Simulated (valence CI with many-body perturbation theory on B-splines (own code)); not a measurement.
Values are calculated unless marked as measured or tabulated.
# Energy levels of Cm LXXXI

Method: relativistic CI+MBPT: six valence electrons over a frozen Dirac-Fock core [Ne], radial functions for each j: 9 s, 9 p, 8 d, 6 f, 3 g, 1 h, with the one-electron correlation potential Σ1 (screened to all orders), the two-electron term Σ2, the three-electron term Σ3, Breit, model QED; selected single and double excitations, second order for the rest, scaled by the run's own slope (own B-spline code, finite nucleus).

No measured spectrum was set against this ion. As an estimate, large intervals hold to a few tenths of a per cent, small ones and those within an open d or f shell to about a per cent. Among the levels kept, up to 1200 cm⁻¹ of a level comes from second order outside the variational space, and about a tenth of that is noise between levels of different J, which matters for small intervals.

Levels 1 to 45 of 55, with energies above the lowest level, (3s^2 3p1/2^2 3p3/2^2) J=2. "Leading %" is the weight of the configuration and term that name the level; weights of strongly mixed levels are sums over their largest components and can fall short, so below about 35 % the name and the second component can differ from the true leading terms, or belong to a minority configuration. In the jj column 3d3/2^4 stands for four electrons in 3d with j = 3/2.

```tsv
No.	Configuration	Term	J	E (eV)	Leading %	Leading jj	g
1	3s²3p⁴	³P	2	0.0	67	3s^2 3p1/2^2 3p3/2^2 (100 %)	1.314
2	3s²3p⁴	¹S	0	27.9	66	3s^2 3p1/2^2 3p3/2^2 (100 %)	
3	3s²3p³3d	³D°	2	330.1	33	3s^2 3p1/2^2 3p3/2 3d3/2 (100 %)	1.036
4	3s²3p³3d	³F°	3	342.6	27	3s^2 3p1/2^2 3p3/2 3d3/2 (99 %)	1.055
5	3s²3p³3d	³D°	1	343.0	36	3s^2 3p1/2^2 3p3/2 3d3/2 (100 %)	1.064
6	3s²3p³3d	³P°	0	343.3	65	3s^2 3p1/2^2 3p3/2 3d3/2 (100 %)	
7	3s²3p³3d	³F°	4	601.8	52	3s^2 3p1/2^2 3p3/2 3d5/2 (100 %)	1.232
8	3s²3p³3d	³D°	2	614.4	34	3s^2 3p1/2^2 3p3/2 3d5/2 (100 %)	1.204
9	3s²3p³3d	³D°	3	638.3	47	3s^2 3p1/2^2 3p3/2 3d5/2 (99 %)	1.206
10	3s²3p³3d	³D°	1	655.2	32	3s^2 3p1/2^2 3p3/2 3d5/2 (100 %)	1.061
11	3s²3p²3d²	³F	2	674.8	41	3s^2 3p1/2^2 3d3/2^2 (100 %)	0.760
12	3s²3p²3d²	³P	0	711.0	59	3s^2 3p1/2^2 3d3/2^2 (100 %)	
13	3s²3p²3d²	³F	3	954.6	34	3s^2 3p1/2^2 3d3/2 3d5/2 (100 %)	1.061
14	3s²3p²3d²	³P	2	969.8	23	3s^2 3p1/2^2 3d3/2 3d5/2 (100 %)	1.151
15	3s²3p²3d²	¹G	4	975.1	27	3s^2 3p1/2^2 3d3/2 3d5/2 (100 %)	1.036
16	3s²3p²3d²	³P	1	978.1	38	3s^2 3p1/2^2 3d3/2 3d5/2 (100 %)	1.487
17	3s²3p²3d²	³F	4	1246.0	33	3s^2 3p1/2^2 3d5/2^2 (99 %)	1.172
18	3s²3p²3d²	³P	2	1260.0	23	3s^2 3p1/2^2 3d5/2^2 (99 %)	1.187
19	3s²3p⁴	³P	1	1272.9	99	3s^2 3p1/2 3p3/2^3 (99 %)	1.480
20	3s²3p⁴	¹D	2	1285.0	67	3s^2 3p1/2 3p3/2^3 (99 %)	1.137
21	3s²3p²3d²	³P	0	1296.2	62	3s^2 3p1/2^2 3d5/2^2 (99 %)	
22	3s3p⁵	³P°	2	1555.7	83	3s 3p1/2^2 3p3/2^3 (83 %)	1.437
23	3s²3p³3d	⁵D°	1	1574.7	27	3s^2 3p1/2 3p3/2^2 3d3/2 (64 %)	1.163
24	3s²3p³3d	³F°	2	1588.3	43	3s^2 3p1/2 3p3/2^2 3d3/2 (98 %)	1.028
25	3s²3p³3d	⁵D°	0	1590.6	55	3s^2 3p1/2 3p3/2^2 3d3/2 (99 %)	
26	3s²3p³3d	³D°	1	1597.6	31	3s^2 3p1/2 3p3/2^2 3d3/2 (71 %)	1.048
27	3s²3p³3d	³G°	3	1598.5	37	3s^2 3p1/2 3p3/2^2 3d3/2 (99 %)	1.044
28	3s²3p³3d	³G°	4	1607.2	50	3s^2 3p1/2 3p3/2^2 3d3/2 (100 %)	1.027
29	3s²3p³3d	³F°	2	1628.5	68	3s^2 3p1/2 3p3/2^2 3d3/2 (98 %)	0.779
30	3s²3p³3d	³D°	3	1648.4	33	3s^2 3p1/2 3p3/2^2 3d3/2 (99 %)	1.146
31	3s²3p³3d	³D°	2	1662.7	31	3s^2 3p1/2 3p3/2^2 3d3/2 (87 %)	1.240
32	3s²3p³3d	³P°	1	1672.7	27	3s^2 3p1/2 3p3/2^2 3d3/2 (90 %)	1.293
33	3s²3p³3d	³D°	1	1691.7	28	3s^2 3p1/2 3p3/2^2 3d3/2 (73 %)	1.021
34	3s²3p³3d	⁵D°	4	1854.4	54	3s^2 3p1/2 3p3/2^2 3d5/2 (100 %)	1.289
35	3s²3p³3d	³D°	3	1854.9	53	3s^2 3p1/2 3p3/2^2 3d5/2 (100 %)	1.304
36	3s3p⁴3d	⁵D	2	1864.9	31	3s 3p1/2^2 3p3/2^2 3d3/2 (93 %)	1.376
37	3s3p⁴3d	⁵P	1	1870.2	36	3s 3p1/2^2 3p3/2^2 3d3/2 (93 %)	1.683
38	3s²3p³3d	³F°	4	1871.2	71	3s^2 3p1/2 3p3/2^2 3d5/2 (100 %)	1.163
39	3s²3p³3d	³G°	5	1874.7	100	3s^2 3p1/2 3p3/2^2 3d5/2 (100 %)	1.176
40	3s3p⁴3d	⁵D	3	1878.3	29	3s 3p1/2^2 3p3/2^2 3d3/2 (96 %)	1.274
41	3s²3p³3d	³D°	1	1878.9	50	3s^2 3p1/2 3p3/2^2 3d5/2 (99 %)	0.838
42	3s²3p³3d	¹S°	0	1881.7	57	3s^2 3p1/2 3p3/2^2 3d5/2 (99 %)	
43	3s3p⁴3d	³F	4	1884.6	37	3s 3p1/2^2 3p3/2^2 3d3/2 (94 %)	1.191
44	3s²3p³3d	³D°	2	1902.2	44	3s^2 3p1/2 3p3/2^2 3d5/2 (100 %)	1.272
45	3s3p⁴3d	³D	1	1904.0	27	3s 3p1/2^2 3p3/2^2 3d3/2 (69 %)	1.067
```

The ionisation energy to 3s²3p³ ²P°3/2 of the next ion comes out as 11105 eV (NIST: 11100 ± 150 eV (theoretical)). All 55 levels together are meant to be complete up to 1939.5 eV.

Time and hardware: the calculation behind this took 6.9 min on one thread of Intel Xeon at 2.3 GHz. The host was shared with other jobs, which can slow a run.
